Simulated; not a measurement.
The mean radii <r> (bohr) of the occupied orbitals of an atom or ion are listed with their occupations. All-electron calculation, non-relativistic Kohn-Sham, r2SCAN, spin-polarised, spherical densities, point nucleus; meta-GGA in the generalised Kohn-Sham scheme. Program: a radial shooting solver on a logarithmic mesh with Libxc functionals.

| orbital | occ. | <r> |
|---|---|---|
| 1s up | 1 | 0.01313 |
| 1s down | 1 | 0.01313 |
| 2s down | 1 | 0.05451 |
| 2s up | 1 | 0.05451 |
| 2p up | 3 | 0.04586 |
| 2p down | 3 | 0.04586 |
| 3s up | 1 | 0.1335 |
| 3s down | 1 | 0.1335 |
| 3p up | 3 | 0.1259 |
| 3p down | 3 | 0.1259 |
| 3d up | 5 | 0.1082 |
| 3d down | 5 | 0.1082 |
| 4s up | 1 | 0.2739 |
| 4s down | 1 | 0.2739 |
| 4p up | 3 | 0.2706 |
| 4p down | 3 | 0.2706 |
| 4d up | 5 | 0.2615 |
| 4d down | 5 | 0.2615 |
| 4f up | 7 | 0.2398 |
| 4f down | 7 | 0.2398 |
| 5s up | 1 | 0.5315 |
| 5s down | 1 | 0.5315 |
| 5p up | 3 | 0.5426 |
| 5p down | 3 | 0.5426 |
| 5d up | 5 | 0.5682 |
| 5d down | 5 | 0.5682 |
| 5f up | 7 | 0.6309 |
| 5f down | 7 | 0.6308 |
| 6s up | 1 | 1.089 |
| 6s down | 1 | 1.090 |
| 6p up | 3 | 1.167 |
| 6p down | 3 | 1.167 |
| 6d up | 5 | 1.426 |
| 6d down | 5 | 1.413 |
| 7s up | 1 | 2.766 |
| 7s down | 1 | 2.716 |
| 7p up | 3 | 3.323 |

Name the element and its charge. Open shells, if any, are filled with parallel spins first.

Answer. Z = 115, moscovium, charge 0: Mc in [Rn] 5f14 6d10 7s2 7p3. The 1s radius gives Z: for a bare nucleus <r> = 1.5/Z, 0.01304 bohr for Z = 115, and screening makes it slightly larger (0.01313 here). The occupations add up to 115, and the charge is Z minus that.

The calculation behind this took 0.2 s (wall time) on one thread (processor not recorded).
